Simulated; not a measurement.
`CB([SiH3])Cl` + `CO[SiH](O)F` → `CO[SiH](F)OC` + `[SiH3]BCl`  (substitution at a C–B bond)

Calculated with an electronic-structure code (gas phase, PBE0-D4/def2-TZVP geometries, no zero-point term in ΔE). CCSD(T)/CBS is the MP2 limit (def2-TZVPP, def2-QZVPP) plus CCSD(T) − MP2 in def2-TZVPP, frozen cores. This one scheme is used for every species. Functionals use def2-TZVPP. Each species was taken in one conformer, which may not be the lowest.

CCSD(T)/CBS gives +1.16 eV.

Q: Another level gave +1.23 eV. Which?
A. r2SCAN0/def2-TZVPP
B. revPBE/def2-TZVPP
C. HF/def2-TZVPP
D. LDA (SPW92)/def2-TZVPP

A: D. LDA (SPW92) 1.23, HF/def2-TZVPP 0.97, revPBE 1.14, r2SCAN0 1.19 eV.

Largest T1 diagnostic among the species: 0.014.

Leaving LDA and LC-ωPBE aside and taking each functional with its dispersion term where it has one, the values, not all of them listed here, spread over 0.13 eV, from BLYP-D4 to B97M-V. LDA lies +0.07 eV from PBE without D4. At CCSD(T), def2-SVP lies −0.15 eV from the extrapolated value and def2-TZVPP −0.04 eV. In def2-TZVPP, CCSD(T) changes the Hartree–Fock value by +0.16 eV (the triples alone add +0.02 eV) and MP2 changes it by +0.24 eV.

CCSD(T)/CBS has its own doubt, a few kJ/mol and more with outer-core shells, so smaller differences from it don't rank the levels.

Wall-clock times of runs on species here (7 to 13 atoms): BLYP-D4/def2-TZVPP single point (4 runs), 1.6 to 5.5 s each on 2 to 4 threads, plus one NVIDIA H100 GPU for one of the runs; PBE0-D4/def2-TZVP vibrational analysis (3 runs), 48 s to 7.9 min each on 2 to 4 threads. The processor was AMD EPYC 7R13 (where recorded). Some hosts and some GPUs were shared with other jobs. The program was a development build.
